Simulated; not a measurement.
Problem. These are the eigenvalues of the occupied orbitals of an atom or ion with whole-number occupations (hartree). Calculated with a radial shooting solver on a logarithmic mesh with Libxc functionals: scalar-relativistic Kohn-Sham, XLYP, spin-unpolarised, spherical densities, finite nucleus; Fermi nuclear charge, rms radius of each element as measured or else 0.836 A^(1/3) + 0.57 fm.

orbital  eigenvalue
1s        -5109.666
2s        -984.4011
2p        -795.3011
3s        -255.1965
3p        -203.5747
3d        -163.6934
4s        -68.62074
4p        -51.80742
4d        -36.61912
4f        -21.15998
5s        -16.66485
5p        -11.28497
5d         -6.10571
6s         -3.31895
6p         -2.01975
5f         -1.38219
6d         -0.92518

Which element is it, and in what charge state? The configuration may be excited.

Solution. Z = 99, einsteinium, charge +3: Es3+ in [Xe] 4f14 5d10 5f10 6s1 6p6 6d1. The list shows which subshells hold electrons but not how many an open one holds; the 1s level, -5109.7 hartree, gives Z - s = 101.1 by -(Z - s)^2/2, which with screening and relativity narrows Z to a few neighbours, and the depths of the outer levels then fix element, charge and occupations together.

The run behind this took 0.2 s on one thread (processor not recorded).
